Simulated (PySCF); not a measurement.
# Telling isomers of C$_{7}$H$_{6}$ClOP apart by NMR

- GIAO PBE0/pcSseg-1 shieldings
- PBE0-D3(BJ)/def2-SVP geometry
- program: PySCF
- fast rotation and ring inversion assumed for equivalent nuclei, non-relativistic, no solvent model, one conformer

δ = σ(ref) − σ, references computed at the same level: TMS for 1H (σref 31.27), 13C (σref 184.41). Splittings of carbon signals by F and P are missing where no couplings were computed. Where no couplings were computed, multiplicities follow the n + 1 count of equivalent neighbours, and m marks all less simple cases (inequivalent or close neighbours, rings, F or P nearby). Shifts are as computed. Against solution values, carbons near 30 ppm lie about +2 ppm off and those near 130 ppm about +5 ppm; carbons on Cl a further +5 ppm. Of 1313 compounds with measured shifts, 239 miss one by over three times the rms of a fit or turn the order of signals round; such compounds aren't used in these exercises. Carbons bonded to Cl come out too deshielded.

(1) Tabulate the signals of `Cc1cpc(Cl)cc1C=O`, `CC(=O)c1pcccc1Cl`, `Cc1cc(Cl)pc(C=O)c1` and their relative energies.

(2) What is the quickest way to tell Cc1cpc(Cl)cc1C=O from Cc1cc(Cl)pc(C=O)c1?

(3) What is the quickest way to tell CC(=O)c1pcccc1Cl from Cc1cc(Cl)pc(C=O)c1?

(4) What is the quickest way to tell Cc1cpc(Cl)cc1C=O from CC(=O)c1pcccc1Cl?

## Answers

(1) 
```tsv
SMILES	carbon types	δC	δH	E rel. (kcal/mol)
Cc1cpc(Cl)cc1C=O	3×C 3×CH 1×CH3	192.1, 181.4, 168.0, 146.9, 139.4, 137.4, 23.5	10.43 (s, 1H), 8.66 (m, 1H), 8.58 (m, 1H), 2.78 (s, 3H)	2.4
CC(=O)c1pcccc1Cl	3×C 3×CH 1×CH3	204.7, 178.6, 163.7, 147.6, 141.4, 137.3, 31.7	8.83 (m, 1H), 7.89 (m, 1H), 7.55 (m, 1H), 2.62 (s, 3H)	1.3
Cc1cc(Cl)pc(C=O)c1	3×C 3×CH 1×CH3	193.4, 182.7, 173.6, 148.1, 146.2, 138.2, 25.2	9.89 (m, 1H), 8.61 (m, 1H), 7.92 (m, 1H), 2.62 (s, 3H)	0.0
```

Energies are electronic energies at PBE0/pcSseg-1 on these geometries, without zero-point or thermal terms, each for the one conformer computed, which needn't be the lowest.

(2) Both give the same number of carbon signals, with the same numbers of each carbon type, so the positions decide. The first has an aromatic CH at 168.0 ppm, the second a substituted aromatic carbon (C) at 173.6 ppm. Their most deshielded carbons lie at 192.1 and 193.4 ppm. In the proton spectra the most deshielded non-exchanging signals are 10.43 (s, 1H) and 9.89 (m, 1H).

(3) Both give the same number of carbon signals, with the same numbers of each carbon type, so the positions decide. The first has a ketone carbonyl carbon (C) at 204.7 ppm, the second an aldehyde carbonyl carbon (CH) at 193.4 ppm. In the proton spectra the most deshielded non-exchanging signals are 8.83 (m, 1H) and 9.89 (m, 1H).

(4) Both give the same number of carbon signals, with the same numbers of each carbon type, so the positions decide. The first has an aldehyde carbonyl carbon (CH) at 192.1 ppm, the second a ketone carbonyl carbon (C) at 204.7 ppm. In the proton spectra the most deshielded non-exchanging signals are 10.43 (s, 1H) and 8.83 (m, 1H).

Timing: 3 timed runs behind this (PBE0/pcSseg-1 NMR shielding; inputs of 16 atoms) needed 35 to 81 s of wall time each, on one thread of Arm Neoverse V1 or Arm Neoverse V2. The hosts were shared with other jobs, which can slow a run.
